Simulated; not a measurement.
Ra II, configuration [Xe] 4f14 5d10 6s1 6p6 7s1 6d1 (not the ground configuration). Method: scalar-relativistic Kohn-Sham, PBE, spin-polarised, spherical densities, point nucleus; open shells are filled with parallel spins first (spin-orbit coupling, left out, can overturn this in heavy ions); computed with a radial shooting solver on a logarithmic mesh with Libxc functionals.

Unscreened Slater integrals over Kohn-Sham orbitals (eV). They are taken over the spin-up orbitals.

integral     value
F0(6d,6d)   7.5956
F2(6d,6d)   4.0180
F4(6d,6d)   2.6678
F0(6d,7s)   6.6287
G2(6d,7s)   2.6424
F0(6d,6p)   8.9857
F2(6d,6p)   4.0901
G1(6d,6p)   4.2339
G3(6d,6p)   2.6576
F0(6d,6s)   9.3370
G2(6d,6s)   1.9594
F0(7s,7s)   6.0743
F0(7s,6p)   7.3564
G1(7s,6p)  0.79731
F0(7s,6s)   7.5508
G0(7s,6s)  0.34649
F0(6p,6p)   12.049
F2(6p,6p)   6.5890
F0(6p,6s)   13.162
G1(6p,6s)   8.2319
F0(6s,6s)   14.813

Derived for the open shells (J is the average intra-shell exchange parameter used in DFT+U). 6d: Racah B = F2/49 - 5 F4/441 = 0.05175 eV, C = 35 F4/441 = 0.2117 eV, C/B = 4.09, F4/F2 = 0.664, J = (F2 + F4)/14 = 0.4776 eV.

Timing: the run behind this took 0.59 s (wall time) on one thread (processor not recorded).
